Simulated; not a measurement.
**Cost against result**

Saddle point of C₂H₁₁NSi, singlet (CH₆Si ([CH3][SiH3]) + CH₅N ([CH3][NH2]) → C₂H₉NSi (CN[SiH2]C) + H₂; bonds formed: Si1–N7, H2–H6; bonds broken: Si1–H2, H6–N7), PBE0-D4/def2-TZVP structure:

```xyz
15
angstrom
Si -0.5921 -0.4654 0.3729
H 0.6055 0.5515 1.4969
H -1.2545 -1.1650 -0.8037
H -0.1110 -1.6282 1.1582
C -1.9473 0.6497 1.0162
H 0.9276 0.7980 0.4008
N 0.7135 0.3612 -0.6846
C 1.7809 -0.5139 -1.1596
H -2.9343 0.2622 0.7510
H -1.8453 1.6427 0.5683
H -1.8699 0.7751 2.0960
H 0.3425 0.9595 -1.4165
H 1.3872 -1.3253 -1.7765
H 2.5214 0.0466 -1.7318
H 2.2759 -0.9485 -0.2875
```

Barriers are electronic and count from the start structure reached by relaxing down the imaginary mode.

Basis: as named in each row; cores frozen in the correlated methods. B3LYP uses VWN-RPA correlation. Extrapolation: Hartree–Fock as exp(−7.88 √X), correlation as X^−2.97.

Times are rough, for one single point on 8 threads of a shared host (Intel Xeon).

The estimate by CCSD(T) at an estimated basis limit (MP2 extrapolated from triple and quadruple zeta, plus CCSD(T) − MP2 in triple zeta) is 42.48 kcal/mol.

```tsv
method	basis	time (s)	barrier (kcal/mol)	method less estimate
HF	STO-3G	under 1	88.64	46.16
PBE-D4	STO-3G	under 1	46.88	4.41
SPW92	def2-SVP	2	26.99	-15.49
B3LYP-D4	6-31G	2	45.11	2.64
SPW92	def2-TZVPP	3	27.03	-15.45
PBE-D4	def2-SVP	3	35.38	-7.10
PBE0-D4	def2-SVP	3	39.06	-3.42
BLYP-D4	def2-TZVPP	3	39.13	-3.35
PBE-D4	def2-TZVPP	3	35.02	-7.46
B3LYP-D4	def2-TZVPP	4	41.51	-0.97
BHLYP-D4	def2-TZVPP	4	45.55	3.07
PBE0-D4	def2-TZVPP	5	38.12	-4.36
r2SCAN-D4	def2-TZVPP	5	37.53	-4.95
CAM-B3LYP-D4	def2-TZVPP	6	42.44	-0.03
r2SCAN0-D4	def2-TZVPP	6	39.68	-2.79
wB97M-V	def2-SVP	6	41.79	-0.69
B2PLYP	def2-TZVPP	8	43.45	0.97
PBE-QIDH	def2-TZVPP	8	40.86	-1.62
RPA on PBE	def2-TZVPP	8	44.01	1.53
CCSD(T)	def2-SVP	9	47.41	4.94
B97M-V	def2-TZVPP	9	39.36	-3.11
wB97X-V	def2-TZVPP	10	42.63	0.15
wB97M-V	def2-TZVPP	10	41.52	-0.96
MP2	def2-QZVPP	40	41.09	-1.39
CCSD(T)	def2-TZVPP	130	43.29	0.82
```

All methods are single points on the PBE0-D4 structures.

No T1 diagnostic of these runs exceeds 0.011.

Labels in which every atom is bracketed show which atoms are joined, not bond orders.
